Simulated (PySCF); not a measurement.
**Two-photon absorption: SMILES S=C[SiH2][SiH3], CH₆SSi₂**

Geometry:
```json
{"atom": "Si1", "x (Å)": "-1.598", "y (Å)": "-0.367", "z (Å)": "-0.220"}
{"atom": "Si2", "x (Å)": "0.340", "y (Å)": "0.877", "z (Å)": "0.078"}
{"atom": "C3", "x (Å)": "1.784", "y (Å)": "-0.336", "z (Å)": "0.097"}
{"atom": "S4", "x (Å)": "2.360", "y (Å)": "-1.029", "z (Å)": "1.447"}
{"atom": "H5", "x (Å)": "-2.750", "y (Å)": "0.533", "z (Å)": "-0.312"}
{"atom": "H6", "x (Å)": "-1.556", "y (Å)": "-1.154", "z (Å)": "-1.455"}
{"atom": "H7", "x (Å)": "-1.842", "y (Å)": "-1.299", "z (Å)": "0.882"}
{"atom": "H8", "x (Å)": "0.405", "y (Å)": "1.631", "z (Å)": "1.331"}
{"atom": "H9", "x (Å)": "0.639", "y (Å)": "1.802", "z (Å)": "-1.023"}
{"atom": "H10", "x (Å)": "2.226", "y (Å)": "-0.654", "z (Å)": "-0.845"}
```

Level of theory: PySCF 2.14.0, TDDFT CAM-B3LYP/def2-SVPD excited states, vertical, gas phase. Geometry: GFN2-xTB.

(1) Give the one- and two-photon strengths of the lowest singlets.

Results:

(1) δ for parallel linear polarisation; σ at the peak of a Lorentzian of half width 0.1 eV, single beam; Ω is circular over linear.
```
state  E (eV)      f  photon λ (nm)  δ (au)  σ (GM)     Ω                                main
   S1    1.86  0.000           1336    0.65    0.00  1.48                      HOMO→LUMO 0.98
   S2    5.28  0.237            469     353    3.61  0.59                    HOMO−1→LUMO 0.94
   S3    5.66  0.003            438    68.4    0.80  1.13  HOMO→LUMO+1 0.77, HOMO→LUMO+2 0.09
   S4    5.83  0.014            425    5.31    0.07  1.48  HOMO−6→LUMO 0.27, HOMO−4→LUMO 0.23
   S5    6.17  0.050            402    54.1    0.76  0.78  HOMO→LUMO+2 0.38, HOMO→LUMO+3 0.32
```

Among these, the strongest one-photon state is S2, the strongest two-photon state S2, with a dipole change of 4.2 D (relaxed, norm of the difference vector).

The PySCF run behind this (10 atoms in its input) needed 6.5 s of wall time on one thread of AMD EPYC 9R45. The host was shared with other jobs, which can slow a run.
